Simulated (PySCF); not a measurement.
Po (polonium, neutral) across methods

[Xe] 4f14 5d10 6s1 6p4 7s1, high-spin 5P determinant (an excited configuration). Calculation: PySCF 2.14, in aug-cc-pwCVDZ-PP with ECP60MDF (6s5p4d1f, 48 functions); a scalar-relativistic core potential.

| method | E (hartree) | mean ε 6p α (eV) | mean ε 6p β (eV) | mean ε 7s α (eV) | Σ⟨r²⟩ (bohr²) | ⟨S²⟩ |
| --- | --- | --- | --- | --- | --- | --- |
| PBE | -237.1995 | -9.476 | -7.513 | -1.977 | 89.98 | 6.002 |
| r2SCANh | -237.2664 | -10.499 | -7.902 | -2.193 | 90.54 | 6.006 |
| r2SCAN | -237.2864 | -10.060 | -7.630 | -2.026 | 90.55 | 6.006 |
| HSE06 | -237.1803 | -10.288 | -7.897 | -2.108 | 90.28 | 6.003 |
| wB97M-V | -237.1196 | -12.905 | -10.179 | -3.554 | 90.43 | 6.004 |
| PBE0 | -237.1841 | -10.731 | -8.237 | -2.403 | 90.18 | 6.003 |
| UHF | -236.14814 | -13.786 | -9.136 | -3.273 | 91.88 | 6.014 |
| B3LYP | -237.2531 | -10.329 | -8.255 | -2.241 | 90.25 | 6.003 |

Q: Estimate the same row for LDA.

A: E (hartree) = -236.8628; mean ε 6p α (eV) = -9.588; mean ε 6p β (eV) = -7.742; mean ε 7s α (eV) = -2.112; Σ⟨r²⟩ (bohr²) = 89.79; ⟨S²⟩ = 6.001.

Energies and moments cover only the electrons outside the core potential. Spin-orbit coupling is strong in this species (close to jj coupling), so the high-spin LS determinant is a model state, not a physical level. The outer electron is Rydberg-like, and this basis confines it to a smaller radius and binds it less than a complete one would.
